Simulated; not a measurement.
Reaction (cleavage of the Si–Sb bond): `[CH3][Sb]([SiH3])[SH]` + `[OH][Sn][F]` → `[F][Sn][O][SiH3]` + `[CH3][SbH][SH]`

Computed with an electronic-structure code on PBE0-D4/def2-TZVP structures; ΔE is electronic, products minus reactants. CCSD(T)/CBS adds triple-zeta CCSD(T) − MP2 to the extrapolated MP2 energy (def2 sets, frozen cores). DFT in def2-TZVPP. B3LYP here is the variant with VWN-RPA as its local correlation; programs differ in this. Elements past krypton have def2 core potentials. For Sb, Sn outer-core shells are correlated without core-valence functions, which leaves a few kJ/mol of doubt a bond. One conformer a species, not always the lowest.

| level | ΔE (kJ/mol) | difference from CCSD(T)/CBS |
| --- | --- | --- |
| PBE-D4 | -53.7 | 20.2 |
| r2SCAN-D4 | -71.7 | 2.2 |
| PBE0-D4 | -62.4 | 11.5 |
| B3LYP-D4 | -77.4 | -3.5 |
| ωB97X-V | -79.9 | -6.0 |
| ωB97M-V | -79.4 | -5.5 |
| B2PLYP | -83.0 | -9.1 |
| PBE | -56.9 | 17.0 |
| r2SCAN | -72.6 | 1.3 |
| PBE0 | -65.4 | 8.5 |
| B3LYP | -82.5 | -8.6 |
| HF/def2-TZVPP | -110.9 | -37.0 |
| MP2/def2-TZVPP | -78.9 | -5.0 |
| SCS-MP2/def2-TZVPP | -87.7 | -13.8 |
| CCSD/def2-TZVPP | -86.2 | -12.3 |
| CCSD(T)/def2-TZVPP | -80.8 | -6.9 |
| HF/def2-QZVPP | -112.3 | -38.4 |
| MP2/def2-QZVPP | -75.4 | -1.5 |
| SCS-MP2/def2-QZVPP | -84.4 | -10.5 |
| HF/CBS(def2) | -112.5 | -38.6 |
| MP2/CBS(def2) | -71.9 | 2.0 |
| CCSD/CBS(def2) | -79.2 | -5.3 |
| CCSD(T)/CBS | -73.9 | 0 |

Largest T1 diagnostic among the species: 0.018.

The D4 term adds +5.0 kJ/mol with B3LYP and +3.0 kJ/mol with PBE0; it sums over pairs of atoms, weighted by their polarisabilities, and B3LYP, whose exchange is more repulsive, gets the larger term. In def2-TZVPP, CCSD(T) changes the Hartree–Fock value by +30.1 kJ/mol (the triples alone add +5.3 kJ/mol) and MP2 changes it by +32.0 kJ/mol.

CCSD(T)/CBS has its own doubt, a few kJ/mol and more with outer-core shells, so smaller differences from it don't rank the levels.

Wall-clock times of runs on species here (4 to 11 atoms): PBE-D4/def2-TZVPP single point (4 runs), 0.65 to 12 s each; wB97X-V/def2-TZVPP single point (4 runs), 1.7 to 22 s each; MP2/def2-QZVPP single point (2 runs), 21 to 23 s each; PBE0-D4/def2-TZVP vibrational analysis (2 runs), 15 s to 2.2 min each. They ran on 2 to 4 threads of Arm Neoverse V1 or Arm Neoverse V2 (where recorded). Some hosts were shared, and the program was a development build.
